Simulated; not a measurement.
`O[SiH2][SiH2]Br` + `[NH2][ZnH]` → `O[SiH2][NH][ZnH]` + `[SiH3]Br`  (cleavage of the Si–Si bond)

Gas-phase electronic energies from the program, PBE0-D4/def2-TZVP geometries. CCSD(T)/CBS is the MP2 limit (def2-TZVPP, def2-QZVPP) plus CCSD(T) − MP2 in def2-TZVPP, frozen cores. For Br outer-core shells are correlated without core-valence functions, which leaves a few kJ/mol of doubt a bond. Scalar relativity is left out up to krypton. Each species was taken in one conformer, which may not be the lowest.

```
           species  CCSD(T)/CBS(def2) energy (Eh)
 `O[SiH2][SiH2]Br`                    -3229.74135
      `[NH2][ZnH]`                    -1834.88092
`O[SiH2][NH][ZnH]`                    -2200.42431
        `[SiH3]Br`                    -2864.23411
```

Q: Work out ΔE.

A: ΔE = (-2200.42431) + (-2864.23411) − (-3229.74135) − (-1834.88092) = -0.03615 Eh = -94.9 kJ/mol.

Largest T1 diagnostic among the species: 0.016.

From PBE to PBE0 (25 % exact exchange), in def2-TZVPP and without D4, ΔE moves by −11.4 kJ/mol. In def2-TZVPP, CCSD(T) changes the Hartree–Fock value by +17.3 kJ/mol (the triples alone add +2.2 kJ/mol) and MP2 by +12.8 kJ/mol.

Wall-clock times of runs on species here (5 to 9 atoms): PBE0-D4/def2-TZVPP single point (4 runs), 0.9 to 3.5 s each on 2 to 4 threads; CCSD(T)/def2-QZVPP single point, 89 s on 4 threads. The processor was Arm Neoverse V1 (where recorded). Some hosts were shared with other jobs. The program was a development build.
